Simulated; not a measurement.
Reactions of `CCNCN`.

Calculated with an electronic-structure code (gas phase, PBE0-D4/def2-TZVP geometries, no zero-point term in ΔE). CCSD(T)/CBS is the MP2 limit (def2-TZVPP, def2-QZVPP) plus CCSD(T) − MP2 in def2-TZVPP, frozen cores. This one scheme is used for every species. Elements past krypton have def2 core potentials. For I, In, Zr outer-core shells are correlated without core-valence functions, which leaves a few kJ/mol of doubt a bond. Each species was taken in one conformer, which may not be the lowest.

Order these by ΔE at CCSD(T)/CBS, lowest first. (An estimate is asked.)
A. `CCNCN` + CH₃SH → `CSCN` + `CCN`
B. `CCNCN` + `C[NH][InH2]` → `C[N](C)[InH2]` + `CNCN`
C. `CCNCN` + `[CH3][Zr]([OH])([I])[I]` → `C[O][Zr]([CH3])([I])[I]` + `CNCN`
D. `CCNCN` + `BO[SiH3]` → `CCBO[SiH3]` + `NCN`
E. `CCNCN` + H₂ → `CCNC` + NH₃
F. `CCNCN` + NH₃ → `NCNCN` + CH₄
G. `CCNCN` + `CSS` → `CCSSC` + `NCN`

E (-83.0 kJ/mol), D (-67.8 kJ/mol), G (-35.2 kJ/mol), A (-20.3 kJ/mol), F (+15.1 kJ/mol), B (+27.5 kJ/mol), C (+41.5 kJ/mol).

Largest T1 diagnostic: 0.017, for `C[N](C)[InH2]`.

Wall times of runs on species here: PBE0-D4/def2-TZVP vibrational analysis (17 runs), 0.15 s to 4 min each. They ran on 2 to 4 threads of various AMD EPYC, Arm Neoverse and Intel Xeon processors (where recorded), plus one NVIDIA H100 GPU for one of the runs. Some shared hosts and GPUs; development build.
